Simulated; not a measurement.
All-electron atom: Rg I in [Rn] 5f14 6d10 7s0.5 7p0.5 (fractional occupations, a model configuration). All-electron calculation, Dirac Kohn-Sham, PBEsol, spin-unpolarised, spherical densities, point nucleus; open shells fill j = l - 1/2 first. Program: a radial shooting solver on a logarithmic mesh with Libxc functionals.

Normalised radial functions P(r) = r R(r) (large component), r in bohr:

r            7s1/2    6d5/2
0.0004509   0.0342   0.0000
0.0007464   0.0438   0.0000
0.001246    0.0543   0.0000
0.002062    0.0630   0.0001
0.00344     0.0648   0.0004
0.005695    0.0504   0.0016
0.009502    0.0087   0.0061
0.01573    -0.0551   0.0210
0.02625    -0.0920   0.0627
0.04345    -0.0120   0.1418
0.0725      0.1244   0.1917
0.12       -0.0090   0.0144
0.2002     -0.1568  -0.2597
0.3315      0.2083   0.0705
0.5531     -0.0817   0.3551
0.9156     -0.2821  -0.3725
1.528       0.5017  -0.8048
2.529       0.6824  -0.5084
4.22        0.2685  -0.1588
6.985       0.0349  -0.0231
11.66       0.0009  -0.0009
19.29       0.0000  0.0000

7s1/2: eigenvalue -9.080 eV, 6 radial nodes at r = 0.0103, 0.0452, 0.118, 0.255, 0.519, 1.12 bohr, <r> = 2.53 bohr, 90 % of the charge inside 3.73 bohr. 6d5/2: eigenvalue -6.033 eV, 3 radial nodes at r = 0.123, 0.312, 0.739 bohr, <r> = 1.93 bohr, 90 % of the charge inside 3.00 bohr.

Time and hardware: the calculation behind this took 0.35 s of wall time on one thread of Arm Neoverse N1. The host was shared with other jobs.
